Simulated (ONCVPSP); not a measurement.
**Before and after: ONCV potential for At (Z = 85)**

ONCVPSP 4.0.1 input, shortened (lines: element, Z, core and valence counts, functional; n l f; lmax; l rc ep ncon nbas qcut; lloc lpopt rc5 dvloc0; l nproj debl; icmod fcfact rcfact), LDA (Perdew-Wang 92), scalar-relativistic:

```
  At 85.00   12    3  -001012      upf
    1    0    2.00
    2    0    2.00
    2    1    6.00
    3    0    2.00
    3    1    6.00
    3    2   10.00
    4    0    2.00
    4    1    6.00
    4    2   10.00
    4    3   14.00
    5    0    2.00
    5    1    6.00
    5    2   10.00
    6    0    2.00
    6    1    5.00
    2
    0    1.85    0.00    4    8    3.00
    1    1.75    0.00    4    8    3.80
    2    1.25    0.00    3    7    8.70
    4    3    0.85    1.00
    0    2    2.10
    1    2    1.40
    2    2    0.40
    1    0.20    0.00
```

In the d channel the program set the typed energies aside and used -1.460, 0.250 Ha.

Change: p: nbas 7.

Cutoffs: the cutoffs (Ha) at which the residual kinetic energy of the hardest occupied pseudo-wave falls to 1 and 0.1 mHa per electron; they do not see the model core or the augmentation charge, which bear on the density cutoff. Errors are all-electron minus pseudo energies relative to the spin-unpolarised reference configuration.

Problem. How do hardness, ghosts and transferability respond?

Solution. The potential gets softer (43 Ha and 66 Ha → 43 Ha and 52 Ha); both files keep a bound ghost (p, s); the errors of the 4 common tests hardly move.

| quantity | base | changed |
| --- | --- | --- |
| cutoff, loose | 43 Ha | 43 Ha |
| cutoff, tight | 66 Ha | 52 Ha |
| loose cutoff by channel | s 43 Ha, p 35 Ha, d 30 Ha | s 43 Ha, p 40 Ha, d 30 Ha |
| bound ghosts | s, p | s, p |
| GHOST(+) flags under 300 eV | s at 109.3 eV | s at 109.3 eV |
| error for 5d10 6s2 6p4, meV [ΔE 10.69 eV] | -5.4 | -5.3 |
| error for 5d10 6s2 6p3, meV [ΔE 29.64 eV] | -15 | -15 |
| error for 5d10 6s2 6p2, meV [ΔE 57.59 eV] | -29 | -29 |
| error for 5d9 6s2 6p6, meV [ΔE 34.71 eV] | -258 | -252 |
| s: phases at 1.88 bohr within 0.05 rad from the reference energy up to (Ha; the scan ends near 5) | 3.5 | 3.5 |
| p: phases at 1.77 bohr within 0.05 rad from the reference energy up to (Ha; the scan ends near 5) | to the end of the scan | to the end of the scan |
| d: phases at 1.27 bohr within 0.05 rad from the reference energy up to (Ha; the scan ends near 5) | to the end of the scan | to the end of the scan |
| rms error of d²Exc/dni dnj with the model core, mHa | 1.26 | 1.26 |

 A true bound ghost makes a file unfit for plane-wave use even where its test errors are small: the radial tests pick states by their node count and pass the ghost by.

Cost: of two timed runs behind this, the shorter needed 3.8 s of wall time and the longer 4 s, on one thread (processor not recorded).
